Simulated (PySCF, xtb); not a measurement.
One start, two levels: S2Zn2, start arrangement: centred triangle, atoms in the order Zn-S-Zn-S.

```xyz
4

Zn     0.0000     0.0000     0.0000
S     -0.1237     1.7246    -1.5830
Zn    -1.8659    -0.5125     1.3232
S      1.9896    -1.2120     0.2598
```
Charge 0, spin multiplicity 1.

With GFN2-xTB in xtb the first stationary point (minimum) lies 58.0 kcal/mol below the start; the atoms rearrange to a network that is planar, 4 bonds (2 S with 2 neighbours, 2 Zn with 2 neighbours); point group D2h.

Problem. What does B3LYP-D3(BJ)/def2-SVP, restricted, density fitting in PySCF give from the same start?

Solution. A different structure: the first stationary point (minimum) lies 41.3 kcal/mol below the start; the atoms rearrange to a network that is planar, 4 bonds (2 S with 2 neighbours, 1 Zn with 1 neighbour, 1 Zn with 3 neighbours); point group C2v.
Distances (Å): Zn1–S2 2.205, Zn1–Zn3 2.464, Zn1–S4 2.205, S2–S4 2.347; angles (°): S2–Zn1–Zn3 148.4, S2–Zn1–S4 64.3, Zn3–Zn1–S4 147.3, Zn1–S2–S4 57.9, Zn1–S4–S2 57.8. The multiplicity was held at 1; other spin states were not compared, and one may lie lower.
B3LYP-D3(BJ): Another start of this set ends 51.1 kcal/mol lower at this level (planar, 4 bonds (2 S with 2 neighbours, 2 Zn with 2 neighbours); D2h).
B3LYP-D3(BJ): The restricted singlet is unstable at its end point: a broken-symmetry unrestricted one lies 0.15 kcal/mol lower (<S²> = 0.13), a sign of diradical character. Bonds are judged by distance (1.2 times the sum of covalent radii, 1.32 for bridging hydrogen, 1.5 where pieces are held stiffly; atoms across a flat four-ring of two O, N, S or halogen bridges, and doubly bridged s-block atoms, are not joined).
